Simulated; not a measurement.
Results of a calculation; reference values are marked as such.
The uranium ion U4+, configuration [Rn] 5f2 (the NIST ground configuration). Level of theory: Dirac Kohn-Sham, LDA (Slater exchange, Perdew-Wang correlation), spin-unpolarised, spherical densities, finite nucleus; open shells fill j = l - 1/2 first; Fermi nuclear charge, rms radius 5.8571 fm (a radial shooting solver on a logarithmic mesh with Libxc functionals).

Normalised radial functions P(r) = r R(r) (large component), r in bohr:

r,6s1/2,6p1/2,5f7/2
0.000544,0.0453,0.0064,0.0000
0.0007313,0.0554,0.0083,0.0000
0.0009754,0.0668,0.0108,0.0000
0.001311,0.0801,0.0142,0.0000
0.001763,0.0945,0.0189,0.0000
0.002352,0.1089,0.0251,0.0000
0.003162,0.1224,0.0339,0.0000
0.004251,0.1317,0.0462,0.0000
0.00567,0.1328,0.0624,0.0000
0.007623,0.1201,0.0844,0.0000
0.01025,0.0870,0.1119,0.0001
0.01367,0.0307,0.1420,0.0003
0.01838,-0.0501,0.1700,0.0010
0.02471,-0.1381,0.1814,0.0027
0.03295,-0.1957,0.1567,0.0072
0.04431,-0.1758,0.0739,0.0183
0.05957,-0.0413,-0.0662,0.0436
0.07945,0.1590,-0.2066,0.0931
0.1068,0.2818,-0.2428,0.1812
0.1436,0.1423,-0.0726,0.3045
0.1915,-0.2029,0.2182,0.4196
0.2575,-0.3902,0.3473,0.4460
0.3462,-0.0681,0.0636,0.2851
0.4618,0.4551,-0.3922,-0.0655
0.6209,0.4854,-0.4772,-0.5093
0.8347,-0.1916,0.0540,-0.8383
1.113,-0.8754,0.7126,-0.9168
1.497,-0.9710,0.9503,-0.7672
2.012,-0.5789,0.6848,-0.5026
2.684,-0.2027,0.3018,-0.2544
3.609,-0.0359,0.0725,-0.0872
4.852,-0.0028,0.0083,-0.0179

6s1/2: eigenvalue -83.979 eV, 5 radial nodes at r = 0.0154, 0.0634, 0.163, 0.359, 0.780 bohr, <r> = 1.45 bohr, 90 % of the charge inside 2.04 bohr. 6p1/2: eigenvalue -65.675 eV, 4 radial nodes at r = 0.0524, 0.155, 0.360, 0.816 bohr, <r> = 1.59 bohr, 90 % of the charge inside 2.27 bohr. 5f7/2 (empty): eigenvalue -39.257 eV, 1 radial node at r = 0.441 bohr, <r> = 1.34 bohr, 90 % of the charge inside 2.11 bohr.

The run behind this needed 0.25 s of wall time on one thread (processor not recorded).
